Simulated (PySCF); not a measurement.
Cf⁷⁴⁺ (californium, charge +74) across methods

[Ar] 3d6, high-spin 5D determinant. All numbers are calculated (PySCF 2.14, the non-relativistic Hamiltonian (point nucleus), in an uncontracted even-tempered set (16 s from 25 bohr⁻², ratio 2.5; 10 p from 33 bohr⁻², ratio 2.5; 7 d from 33 bohr⁻², ratio 2.5; 4 f from 120 bohr⁻², ratio 2.7; 3 g from 180 bohr⁻², ratio 2.7)).

```json
{"method": "LDA", "E (hartree)": "-23957.85", "mean ε 3p β (eV)": "-9818.0", "mean ε 3d α (eV)": "-9418.9", "mean ε 3d β (eV)": "-9380.4", "Σ⟨r²⟩ (bohr²)": "0.3358", "⟨S²⟩": "6.000"}
{"method": "PW91", "E (hartree)": "-23970.83", "mean ε 3p β (eV)": "-9821.1", "mean ε 3d α (eV)": "-9421.1", "mean ε 3d β (eV)": "-9386.1", "Σ⟨r²⟩ (bohr²)": "0.3357", "⟨S²⟩": "6.000"}
{"method": "r2SCAN", "E (hartree)": "-23970.57", "mean ε 3p β (eV)": "-9828.5", "mean ε 3d α (eV)": "-9430.8", "mean ε 3d β (eV)": "-9393.1", "Σ⟨r²⟩ (bohr²)": "0.3357", "⟨S²⟩": "6.000"}
{"method": "TPSS", "E (hartree)": "-23970.13", "mean ε 3p β (eV)": "-9821.7", "mean ε 3d α (eV)": "-9420.4", "mean ε 3d β (eV)": "-9385.7", "Σ⟨r²⟩ (bohr²)": "0.3357", "⟨S²⟩": "6.000"}
{"method": "UHF", "E (hartree)": "-23969.59171", "mean ε 3p β (eV)": "-9905.2", "mean ε 3d α (eV)": "-9523.3", "mean ε 3d β (eV)": "-9474.6", "Σ⟨r²⟩ (bohr²)": "0.3356", "⟨S²⟩": "6.000"}
{"method": "PBE0", "E (hartree)": "-23969.82", "mean ε 3p β (eV)": "-9842.2", "mean ε 3d α (eV)": "-9446.6", "mean ε 3d β (eV)": "-9407.9", "Σ⟨r²⟩ (bohr²)": "0.3357", "⟨S²⟩": "6.000"}
{"method": "PBE", "E (hartree)": "-23969.46", "mean ε 3p β (eV)": "-9820.3", "mean ε 3d α (eV)": "-9420.5", "mean ε 3d β (eV)": "-9384.9", "Σ⟨r²⟩ (bohr²)": "0.3357", "⟨S²⟩": "6.000"}
```

A non-relativistic calculation at this Z misses sizeable relativistic shifts. Spin-orbit coupling is strong in this species (close to jj coupling), so the high-spin LS determinant is a model state, not a physical level.
